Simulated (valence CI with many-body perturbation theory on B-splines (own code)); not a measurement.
## Questions on Th⁸⁴⁺

Calculated by relativistic CI+MBPT: four valence electrons over a frozen Dirac-Fock core [He], a basis of 11 s, 11 p, 10 d, 8 f, 5 g, 2 h functions for each j, with the one-electron correlation potential Σ1, the two-electron term Σ2, the three-electron term Σ3, Breit, model QED; selected CI, second order for the rest, scaled by the run's own slope (own B-spline code, finite nucleus).

No measured spectrum was set against this ion. As an estimate, large intervals hold to a few tenths of a per cent, small ones and those within an open d or f shell to about a per cent. Among the levels kept, up to 1000 cm⁻¹ of a level comes from second order outside the variational space, and about a tenth of that is noise between levels of different J, which matters for small intervals.

Levels are named by their leading jj configuration (3d3/2^4 stands for four electrons in 3d with j = 3/2), which in mixed levels can hold well under half, so a name can repeat and another be missing.

Rates and lifetimes use the calculated energies. Strong lines usually hold to 10 to 20 %, long lifetimes can be off by a factor of two.

Question: What is the ground level?

Answer: (2s^2 2p1/2^2) J=0, composition 68 % 2s2.2p2 3P + 32 % 2s2.2p2 1S.

Question: How well does LS coupling describe the low levels?

Answer: Among the lowest 20 levels the leading LS term, summed over configurations, holds 67 % on average. For single configurations the figures are 67 % in LS and 100 % in jj coupling. Terms mix most in the J = 1 level at 4119 eV, where the leading one holds 32 %.

Question: Where does the other parity begin?

Answer: At (2s 2p1/2^2 2p3/2) J=2, 4004 eV.

Question: Name the longest-lived excited levels whose lifetime is computed, and their main decay.

Answer: (2s^2 2p1/2 2p3/2) J=2 at 3597 eV lives 297 ps, mostly by E2 to (2s^2 2p1/2^2) J=0; (2s 2p1/2^2 2p3/2) J=2 at 4004 eV lives 17.6 ps, mostly by E1 to (2s^2 2p1/2 2p3/2) J=1; (2s^2 2p1/2 2p3/2) J=1 at 3580 eV lives 3.76 ps, mostly by M1 to (2s^2 2p1/2^2) J=0.

Question: What is the ionisation energy?

Answer: 29414 eV; NIST lists 29410 ± 200 eV (theoretical).

Time and hardware: the calculation behind this needed 1.7 min (wall time) on one thread of Arm Neoverse V1. The host was shared, so the time is rough.
